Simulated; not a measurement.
## Nudged elastic band run: C$_{2}$H$_{8}$Al$_{2}$OS

Input:

```yaml
crystal:
  periodic: [false, false, false]
  atoms:
    - { symbol: C, position_ang: [-0.148417, 0.757276, 1.613705] }
    - { symbol: Al, position_ang: [1.188496, -0.454692, 0.936493] }
    - { symbol: C, position_ang: [0.609656, -1.638706, -0.435929] }
    - { symbol: S, position_ang: [1.276362, -0.111895, -1.34805] }
    - { symbol: Al, position_ang: [-0.520587, 1.068447, -1.522338] }
    - { symbol: O, position_ang: [-2.051578, 0.343985, -1.528491] }
    - { symbol: H, position_ang: [0.231162, 1.780902, 1.739182] }
    - { symbol: H, position_ang: [-0.511561, 0.445752, 2.602718] }
    - { symbol: H, position_ang: [-1.049413, 0.833236, 0.980984] }
    - { symbol: H, position_ang: [2.537362, -0.59586, 1.565387] }
    - { symbol: H, position_ang: [1.21325, -2.502037, -0.744884] }
    - { symbol: H, position_ang: [-0.441967, -1.83203, -0.695586] }
    - { symbol: H, position_ang: [-0.40804, 2.532009, -1.778686] }
    - { symbol: H, position_ang: [-1.937625, -0.655785, -1.355506] }
basis:
  gaussian: { orbitals: STO-3G }
hamiltonian:
  xc: b3lyp
  dispersion: d4
neb:
  order_check: false
  images: 5
  f_tol: 0.03
  max_iterations: 60
  final_atoms:
    - { symbol: C, position_ang: [-0.21671441, 0.60275378, 1.56474187] }
    - { symbol: Al, position_ang: [1.28898071, -0.41217406, 0.91214673] }
    - { symbol: C, position_ang: [0.86722191, -1.82835827, -0.28543672] }
    - { symbol: S, position_ang: [1.1720232, -0.31067154, -1.39168139] }
    - { symbol: Al, position_ang: [-0.8378451, 0.44766097, -1.45313346] }
    - { symbol: O, position_ang: [-0.87815163, 2.11796881, -1.74999728] }
    - { symbol: H, position_ang: [-0.06612322, 1.68862608, 1.48560212] }
    - { symbol: H, position_ang: [-0.40690641, 0.4001304, 2.62782235] }
    - { symbol: H, position_ang: [-1.17012482, 0.38081073, 1.05402154] }
    - { symbol: H, position_ang: [2.66842782, -0.2256675, 1.45766996] }
    - { symbol: H, position_ang: [1.60674562, -2.5929909, -0.55714288] }
    - { symbol: H, position_ang: [-0.14329987, -2.23048295, -0.4439685] }
    - { symbol: H, position_ang: [-2.03333093, -0.44897374, -1.39004377] }
    - { symbol: H, position_ang: [-1.86380286, 2.38197019, -1.80160155] }
  initial_path:
    images:
      - { positions_ang: [[-0.148417, 0.757276, 1.613705], [1.188496, -0.454692, 0.936493], [0.609656, -1.638706, -0.435929], [1.276362, -0.111895, -1.34805], [-0.520587, 1.068447, -1.522338], [-2.051578, 0.343985, -1.528491], [0.231162, 1.780902, 1.739182], [-0.511561, 0.445752, 2.602718], [-1.049413, 0.833236, 0.980984], [2.537362, -0.59586, 1.565387], [1.21325, -2.502037, -0.744884], [-0.441967, -1.83203, -0.695586], [-0.40804, 2.532009, -1.778686], [-1.937625, -0.655785, -1.355506]] }
      - { positions_ang: [[-0.22526303, 0.58417557, 1.79990347], [1.15695494, -0.42497437, 0.97651532], [0.64334695, -1.56828766, -0.4942893], [1.33824026, -0.25651687, -1.58488595], [-0.48225371, 0.97650885, -1.82330178], [-1.98681138, 0.48014398, -1.46059465], [0.02267799, 1.65131202, 1.89286713], [-0.44217792, 0.26259497, 2.79763119], [-1.16064203, 0.53708865, 1.23720305], [2.55637164, -0.39203741, 1.53860191], [1.22960255, -2.46709736, -0.65286795], [-0.40346996, -1.76413028, -0.6894516], [-0.41397718, 2.30683387, -2.40364415], [-1.8454991, 0.04498804, -1.10468767]] }
      - { positions_ang: [[-0.30210906, 0.41107514, 1.98610194], [1.12541388, -0.39525674, 1.01653764], [0.67703789, -1.49786932, -0.5526496], [1.40011851, -0.40113875, -1.82172191], [-0.44392042, 0.8845707, -2.12426557], [-1.92204475, 0.61630295, -1.3926983], [-0.18580603, 1.52172204, 2.04655226], [-0.37279485, 0.07943795, 2.99254438], [-1.27187106, 0.24094129, 1.4934221], [2.57538129, -0.18821481, 1.51181682], [1.24595509, -2.43215773, -0.5608519], [-0.36497291, -1.69623055, -0.6833172], [-0.41991437, 2.08165874, -3.02860229], [-1.75337321, 0.74576108, -0.85386934]] }
      - { positions_ang: [[-0.3789551, 0.23797471, 2.1723004], [1.09387281, -0.36553911, 1.05655996], [0.71072884, -1.42745097, -0.61100991], [1.46199677, -0.54576062, -2.05855786], [-0.40558713, 0.79263255, -2.42522935], [-1.85727813, 0.75246193, -1.32480195], [-0.39429004, 1.39213206, 2.20023738], [-0.30341177, -0.10371908, 3.18745756], [-1.38310009, -0.05520606, 1.74964115], [2.59439093, 0.01560778, 1.48503172], [1.26230764, -2.39721809, -0.46883585], [-0.32647587, -1.62833083, -0.67718281], [-0.42585155, 1.85648362, -3.65356044], [-1.66124731, 1.44653411, -0.60305101]] }
      - { positions_ang: [[-0.32487487, 0.35956773, 1.96978089], [1.15890878, -0.38108409, 1.00842222], [0.7628932, -1.56108674, -0.50248551], [1.36533891, -0.46739759, -1.8362657], [-0.54967312, 0.67764203, -2.10119739], [-1.53090263, 1.20763089, -1.46653373], [-0.2849011, 1.4909634, 1.96202563], [-0.33790998, 0.06423075, 3.00091249], [-1.31210833, 0.09013287, 1.51776795], [2.61906989, -0.06481731, 1.47591113], [1.3771203, -2.46247569, -0.49827153], [-0.2654172, -1.8290482, -0.59944471], [-0.96167801, 1.08799783, -2.89905489], [-1.72876583, 1.75834614, -1.00256786]] }
      - { positions_ang: [[-0.27079464, 0.48116076, 1.76726138], [1.22394475, -0.39662907, 0.96028447], [0.81505755, -1.6947225, -0.39396112], [1.26868106, -0.38903457, -1.61397355], [-0.69375911, 0.5626515, -1.77716543], [-1.20452713, 1.66279985, -1.6082655], [-0.17551216, 1.58979474, 1.72381388], [-0.3724082, 0.23218057, 2.81436742], [-1.24111658, 0.2354718, 1.28589474], [2.64374886, -0.14524241, 1.46679055], [1.49193296, -2.5277333, -0.5277072], [-0.20435853, -2.02976558, -0.5217066], [-1.49750447, 0.31951204, -2.14454933], [-1.79628434, 2.07015817, -1.40208471]] }
      - { positions_ang: [[-0.21671441, 0.60275378, 1.56474187], [1.28898071, -0.41217406, 0.91214673], [0.86722191, -1.82835827, -0.28543672], [1.1720232, -0.31067154, -1.39168139], [-0.8378451, 0.44766097, -1.45313346], [-0.87815163, 2.11796881, -1.74999728], [-0.06612322, 1.68862608, 1.48560212], [-0.40690641, 0.4001304, 2.62782235], [-1.17012482, 0.38081073, 1.05402154], [2.66842782, -0.2256675, 1.45766996], [1.60674562, -2.5929909, -0.55714288], [-0.14329987, -2.23048295, -0.4439685], [-2.03333093, -0.44897374, -1.39004377], [-1.86380286, 2.38197019, -1.80160155]] }
```

Launched with:

```bash
$ dft run input.yaml --threads 1 --pin off --max-ram 2048MiB --backend cpu --events-out ev --progress --plain --runs-dir out
```

Output, in part (warnings, iteration lines):

```
NEB end point (image 0): max|allowed force component| = 5.687e-3 eV/Å (the criterion of neb.relax_end_points is 1.000e-2)
NEB end point (image 6): max|allowed force component| = 1.203e-2 eV/Å (the criterion of neb.relax_end_points is 1.000e-2)
NEB iter   1: max|band force component| = 1.030e2 eV/Å  barrier→ = 21.6649 eV  barrier← = 21.6381 eV  Δτ_max = 0.2000 Å  (159 SCF iters)
NEB iter   2: max|band force component| = 3.546e1 eV/Å  barrier→ = 8.8330 eV  barrier← = 8.8062 eV  Δτ_max = 0.2000 Å  (136 SCF iters)
NEB iter   3: max|band force component| = 1.833e1 eV/Å  barrier→ = 3.7252 eV  barrier← = 3.6984 eV  Δτ_max = 0.2000 Å  (131 SCF iters)
NEB iter   4: max|band force component| = 8.343e0 eV/Å  barrier→ = 1.7560 eV  barrier← = 1.7292 eV  Δτ_max = 0.2000 Å  (139 SCF iters)
NEB iter   5: max|band force component| = 3.455e0 eV/Å  barrier→ = 1.0887 eV  barrier← = 1.0619 eV  Δτ_max = 0.1990 Å  (136 SCF iters)
NEB iter   6: max|band force component| = 1.559e0 eV/Å  barrier→ = 0.6667 eV  barrier← = 0.6399 eV  Δτ_max = 0.2000 Å  (144 SCF iters)
NEB iter   7: max|band force component| = 1.475e0 eV/Å  barrier→ = 0.6551 eV  barrier← = 0.6283 eV  Δτ_max = 0.1015 Å  (140 SCF iters)
NEB iter   8: max|band force component| = 9.501e-1 eV/Å  barrier→ = 0.5298 eV  barrier← = 0.5030 eV  Δτ_max = 0.1001 Å  (126 SCF iters)
NEB iter   9: max|band force component| = 6.591e-1 eV/Å  barrier→ = 0.4315 eV  barrier← = 0.4047 eV  Δτ_max = 0.1001 Å  (125 SCF iters)
NEB iter  10: max|band force component| = 6.661e-1 eV/Å  barrier→ = 0.3820 eV  barrier← = 0.3552 eV  Δτ_max = 0.0501 Å  (128 SCF iters)
NEB iter  11: max|band force component| = 3.904e-1 eV/Å  barrier→ = 0.3462 eV  barrier← = 0.3194 eV  CI = image 3  Δτ_max = 0.0997 Å  (132 SCF iters)
NEB iter  12: max|band force component| = 1.804e-1 eV/Å  barrier→ = 0.2910 eV  barrier← = 0.2642 eV  CI = image 3  Δτ_max = 0.2000 Å  (126 SCF iters)
NEB iter  13: max|band force component| = 5.456e-1 eV/Å  barrier→ = 0.2319 eV  barrier← = 0.2051 eV  CI = image 3  Δτ_max = 0.1000 Å  (132 SCF iters)
NEB iter  14: max|band force component| = 1.612e-1 eV/Å  barrier→ = 0.2286 eV  barrier← = 0.2018 eV  CI = image 3  Δτ_max = 0.1997 Å  (125 SCF iters)
NEB iter  15: max|band force component| = 6.353e-1 eV/Å  barrier→ = 0.2205 eV  barrier← = 0.1937 eV  CI = image 4  Δτ_max = 0.0995 Å  (129 SCF iters)
NEB iter  16: max|band force component| = 2.079e-1 eV/Å  barrier→ = 0.2320 eV  barrier← = 0.2052 eV  CI = image 3  Δτ_max = 0.1988 Å  (128 SCF iters)
NEB iter  17: max|band force component| = 8.689e-1 eV/Å  barrier→ = 0.2188 eV  barrier← = 0.1920 eV  CI = image 4  Δτ_max = 0.2000 Å  (128 SCF iters)
NEB iter  18: max|band force component| = 1.603e-1 eV/Å  barrier→ = 0.2417 eV  barrier← = 0.2149 eV  CI = image 3  Δτ_max = 0.2000 Å  (131 SCF iters)
NEB iter  19: max|band force component| = 8.017e-1 eV/Å  barrier→ = 0.2153 eV  barrier← = 0.1885 eV  CI = image 4  Δτ_max = 0.1014 Å  (130 SCF iters)
NEB iter  20: max|band force component| = 7.175e-1 eV/Å  barrier→ = 0.2350 eV  barrier← = 0.2082 eV  CI = image 4  Δτ_max = 0.1987 Å  (111 SCF iters)
NEB iter  21: max|band force component| = 4.404e-1 eV/Å  barrier→ = 0.2905 eV  barrier← = 0.2637 eV  CI = image 4  Δτ_max = 0.1982 Å  (135 SCF iters)
NEB iter  22: max|band force component| = 6.234e-1 eV/Å  barrier→ = 0.2359 eV  barrier← = 0.2091 eV  CI = image 3  Δτ_max = 0.1991 Å  (129 SCF iters)
NEB iter  23: max|band force component| = 3.139e-1 eV/Å  barrier→ = 0.2240 eV  barrier← = 0.1972 eV  CI = image 3  Δτ_max = 0.1987 Å  (127 SCF iters)
NEB iter  24: max|band force component| = 1.095e0 eV/Å  barrier→ = 0.2098 eV  barrier← = 0.1830 eV  CI = image 4  Δτ_max = 0.1963 Å  (130 SCF iters)
NEB iter  25: max|band force component| = 3.921e-1 eV/Å  barrier→ = 0.2330 eV  barrier← = 0.2062 eV  CI = image 3  Δτ_max = 0.2000 Å  (133 SCF iters)
NEB iter  26: max|band force component| = 1.086e0 eV/Å  barrier→ = 0.2149 eV  barrier← = 0.1881 eV  CI = image 4  Δτ_max = 0.1983 Å  (133 SCF iters)
NEB iter  27: max|band force component| = 4.588e-1 eV/Å  barrier→ = 0.2284 eV  barrier← = 0.2016 eV  CI = image 4  Δτ_max = 0.1990 Å  (127 SCF iters)
NEB iter  28: max|band force component| = 6.743e-1 eV/Å  barrier→ = 0.2412 eV  barrier← = 0.2144 eV  CI = image 3  Δτ_max = 0.1989 Å  (129 SCF iters)
NEB iter  29: max|band force component| = 1.452e-1 eV/Å  barrier→ = 0.2228 eV  barrier← = 0.1960 eV  CI = image 3  Δτ_max = 0.1964 Å  (127 SCF iters)
NEB iter  30: max|band force component| = 1.056e0 eV/Å  barrier→ = 0.2075 eV  barrier← = 0.1807 eV  CI = image 4  Δτ_max = 0.1008 Å  (126 SCF iters)
NEB iter  31: max|band force component| = 4.063e-1 eV/Å  barrier→ = 0.2151 eV  barrier← = 0.1883 eV  CI = image 3  Δτ_max = 0.1977 Å  (116 SCF iters)
NEB iter  32: max|band force component| = 2.370e-1 eV/Å  barrier→ = 0.2310 eV  barrier← = 0.2042 eV  CI = image 3  Δτ_max = 0.1989 Å  (126 SCF iters)
NEB iter  33: max|band force component| = 9.466e-1 eV/Å  barrier→ = 0.2032 eV  barrier← = 0.1764 eV  CI = image 4  Δτ_max = 0.2000 Å  (128 SCF iters)
NEB iter  34: max|band force component| = 6.320e-1 eV/Å  barrier→ = 0.2426 eV  barrier← = 0.2158 eV  CI = image 3  Δτ_max = 0.1985 Å  (134 SCF iters)
NEB iter  35: max|band force component| = 5.061e-1 eV/Å  barrier→ = 0.2436 eV  barrier← = 0.2168 eV  CI = image 3  Δτ_max = 0.1959 Å  (127 SCF iters)
NEB iter  36: max|band force component| = 4.941e-1 eV/Å  barrier→ = 0.2121 eV  barrier← = 0.1853 eV  CI = image 3  Δτ_max = 0.0983 Å  (126 SCF iters)
NEB iter  37: max|band force component| = 1.269e0 eV/Å  barrier→ = 0.2069 eV  barrier← = 0.1801 eV  CI = image 4  Δτ_max = 0.1927 Å  (127 SCF iters)
NEB iter  38: max|band force component| = 4.529e-1 eV/Å  barrier→ = 0.2351 eV  barrier← = 0.2083 eV  CI = image 3  Δτ_max = 0.2000 Å  (129 SCF iters)
NEB iter  39: max|band force component| = 1.411e0 eV/Å  barrier→ = 0.2065 eV  barrier← = 0.1797 eV  CI = image 4  Δτ_max = 0.2000 Å  (128 SCF iters)
NEB iter  40: max|band force component| = 9.921e-1 eV/Å  barrier→ = 0.2188 eV  barrier← = 0.1920 eV  CI = image 3  Δτ_max = 0.1979 Å  (128 SCF iters)
NEB iter  41: max|band force component| = 1.244e0 eV/Å  barrier→ = 0.2039 eV  barrier← = 0.1771 eV  CI = image 4  Δτ_max = 0.1998 Å  (126 SCF iters)
NEB iter  42: max|band force component| = 3.299e-1 eV/Å  barrier→ = 0.2373 eV  barrier← = 0.2105 eV  CI = image 4  Δτ_max = 0.2000 Å  (134 SCF iters)
NEB iter  43: max|band force component| = 4.584e-1 eV/Å  barrier→ = 0.2782 eV  barrier← = 0.2514 eV  CI = image 4  Δτ_max = 0.1886 Å  (125 SCF iters)
NEB iter  44: max|band force component| = 1.215e0 eV/Å  barrier→ = 0.2225 eV  barrier← = 0.1957 eV  CI = image 3  Δτ_max = 0.1982 Å  (127 SCF iters)
NEB iter  45: max|band force component| = 6.176e-1 eV/Å  barrier→ = 0.2361 eV  barrier← = 0.2093 eV  CI = image 3  Δτ_max = 0.1460 Å  (132 SCF iters)
NEB iter  46: max|band force component| = 1.514e-1 eV/Å  barrier→ = 0.2246 eV  barrier← = 0.1978 eV  CI = image 3  Δτ_max = 0.1280 Å  (117 SCF iters)
NEB iter  47: max|band force component| = 9.761e-2 eV/Å  barrier→ = 0.2142 eV  barrier← = 0.1874 eV  CI = image 3  Δτ_max = 0.1994 Å  (127 SCF iters)
NEB iter  48: max|band force component| = 1.453e-1 eV/Å  barrier→ = 0.2014 eV  barrier← = 0.1746 eV  CI = image 3  Δτ_max = 0.0996 Å  (126 SCF iters)
NEB iter  49: max|band force component| = 1.026e0 eV/Å  barrier→ = 0.2038 eV  barrier← = 0.1770 eV  CI = image 4  Δτ_max = 0.0827 Å  (126 SCF iters)
NEB iter  50: max|band force component| = 2.754e-1 eV/Å  barrier→ = 0.2145 eV  barrier← = 0.1877 eV  CI = image 3  Δτ_max = 0.1211 Å  (127 SCF iters)
NEB iter  51: max|band force component| = 1.180e0 eV/Å  barrier→ = 0.2041 eV  barrier← = 0.1773 eV  CI = image 4  Δτ_max = 0.2000 Å  (126 SCF iters)
NEB iter  52: max|band force component| = 4.657e-1 eV/Å  barrier→ = 0.2349 eV  barrier← = 0.2081 eV  CI = image 3  Δτ_max = 0.1884 Å  (129 SCF iters)
NEB iter  53: max|band force component| = 1.188e-1 eV/Å  barrier→ = 0.2067 eV  barrier← = 0.1799 eV  CI = image 3  Δτ_max = 0.1571 Å  (128 SCF iters)
NEB iter  54: max|band force component| = 1.315e0 eV/Å  barrier→ = 0.2046 eV  barrier← = 0.1778 eV  CI = image 5  Δτ_max = 0.2000 Å  (129 SCF iters)
NEB iter  55: max|band force component| = 6.861e-1 eV/Å  barrier→ = 0.2396 eV  barrier← = 0.2128 eV  CI = image 3  Δτ_max = 0.1597 Å  (130 SCF iters)
NEB iter  56: max|band force component| = 1.128e-1 eV/Å  barrier→ = 0.2177 eV  barrier← = 0.1909 eV  CI = image 3  Δτ_max = 0.1615 Å  (126 SCF iters)
NEB iter  57: max|band force component| = 3.166e-1 eV/Å  barrier→ = 0.2198 eV  barrier← = 0.1930 eV  CI = image 3  Δτ_max = 0.0761 Å  (120 SCF iters)
NEB iter  58: max|band force component| = 1.883e-1 eV/Å  barrier→ = 0.2226 eV  barrier← = 0.1958 eV  CI = image 3  Δτ_max = 0.0634 Å  (116 SCF iters)
NEB iter  59: max|band force component| = 9.675e-2 eV/Å  barrier→ = 0.2166 eV  barrier← = 0.1899 eV  CI = image 3  Δτ_max = 0.0807 Å  (114 SCF iters)
NEB iter  60: max|band force component| = 4.840e-2 eV/Å  barrier→ = 0.2144 eV  barrier← = 0.1876 eV  CI = image 3  Δτ_max = 0.1471 Å  (128 SCF iters)
Error: NEB band did not converge after 60 iterations: max|band force component| = 4.84e-2 eV/Å (threshold 3.0e-2); raise `neb.max_iterations` in a new run, which can start from the last band evaluated (`neb.initial_path`, with `crystal.atoms` and `neb.final_atoms` set to its first and last images), …
```

It did not converge within its limit. The band didn't meet its force threshold, so its energies are provisional: the largest band force was still 0.05 eV/Å, and over the last iterations the top stayed at 0.22 eV. Neighbouring images lie up to 1.8 Å apart, so the band is torn or far too coarse. Limits of this set-up: minimal basis.

Final band (atoms are numbered from 1 in the order of the input):

```tsv
image	path coordinate (Å)	energy (kcal/mol)	dihedral Al2–S4–Al5–O6 (°)
0	0.00	0.0	-79
1	1.77	1.7	-38
2	3.54	4.9	5
3	5.31	4.9	29
4	7.05	4.5	38
5	8.80	4.2	62
6	10.54	0.6	102
```

Time of the run: 21 min on 1 thread of Arm Neoverse V1, on a shared host, peak memory 0.14 GiB.
